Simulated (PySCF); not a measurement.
C3H8BNO.
Atom-mapped SMILES: `[NH2:1][BH:2][O:3][CH:4]1[CH2:5][CH2:6]1` (hydrogens: H7, H8 on N1; H9 on B2; H10 on C4; H11, H12 on C5; H13, H14 on C6)

Structure used (PBE0-D3(BJ)/def2-SVP), in Å, numbered top down from 1:
```
atom  x, y, z in Å
N1     2.1582   -0.2880   -0.2277
B2     1.6013    0.9081    0.2462
O3     0.2621    1.1909    0.1638
C4    -0.6110    0.3017   -0.4419
C5    -2.0007    0.2429    0.0863
C6    -1.0654   -0.9170    0.3077
H7     1.6099   -1.0444   -0.6148
H8     3.1455   -0.4840   -0.1521
H9     2.3056    1.7522    0.7498
H10   -0.4734    0.2099   -1.5276
H11   -2.8287    0.1321   -0.6182
H12   -2.2081    0.8846    0.9462
H13   -0.6654   -1.0492    1.3165
H14   -1.2344   -1.8473   -0.2425
```

The closed-shell ground state was solved at several levels (PySCF, density fitting, gas phase, non-relativistic).

```csv
level,basis functions,HOMO (eV),LUMO (eV),gap (eV),dipole (D)
PBE0/STO-3G,38,-4.61,5.32,9.93,2.49
PBE0/pcSseg-2,328,-7.58,0.50,8.08,2.45
B3LYP/pcSseg-1,142,-7.30,0.89,8.19,2.62
HF/pcSseg-1,142,-10.89,4.17,15.06,2.61
PBE0/6-31G,70,-7.30,1.85,9.15,2.99
PBE0/cc-pVDZ,124,-7.33,1.53,8.86,2.58
KT2/pcSseg-1,142,-6.22,0.28,6.50,2.54
BLYP/pcSseg-1,142,-6.00,0.34,6.34,2.61
PBE0/def2-SVP,124,-7.44,1.50,8.94,2.68
```

Question: What might PBE0/6-31G* (100 basis functions) give for the same quantities?

Answer: HOMO -7.23 eV, LUMO 1.94 eV, gap 9.17 eV, dipole 2.60 D.

Question: Over all these levels, which gives the widest orbital gap and which the narrowest?

Answer: HF/pcSseg-1 (Hartree–Fock, all exact exchange) has the widest, 15.06 eV, and BLYP/pcSseg-1 (GGA) the narrowest, 6.34 eV. The two share the basis. From the narrowest to the widest the HOMO moves by -4.89 eV and the LUMO by +3.83 eV.

Question: How much does the basis alone move the frontier levels among the 6 PBE0 rows (the withheld one included)?

Answer: The HOMO by 2.97 eV and the LUMO by 4.82 eV. By rising basis size (HOMO, LUMO in eV): STO-3G -4.61, 5.32; 6-31G -7.30, 1.85; 6-31G* -7.23, 1.94; cc-pVDZ -7.33, 1.53; def2-SVP -7.44, 1.50; pcSseg-2 -7.58, 0.50.

Question: In the pcSseg-1 basis, how does the gap go with the fixed share of exact exchange?

Answer: BLYP (0 %) 6.34 eV; KT2 (0 %) 6.50 eV; B3LYP (20 %) 8.19 eV; HF (100 %) 15.06 eV. Each rise in the share widens the gap here.

Question: How far do the dipole and the HOMO energy spread over the levels?

Answer: The dipole runs from 2.45 to 2.99 D (mean 2.62 D) and the HOMO from -10.89 to -4.61 eV.

One conformer stands for the species.

Cost: 10 timed runs behind this (inputs of 14 atoms) took 3.2 to 64 s of wall time each (median 11 s), on one thread of Arm Neoverse V1. Among them: PBE0/STO-3G NMR shielding, 3.2 s; PBE0/6-31G NMR shielding, 6.3 s; PBE0/6-31G* NMR shielding, 10 s; PBE0/def2-SVP NMR shielding, 12 s; KT2/pcSseg-1 NMR shielding, 18 s; PBE0/pcSseg-2 NMR shielding, 64 s. This isn't a like-for-like benchmark. The hosts were shared, so the times are rough.
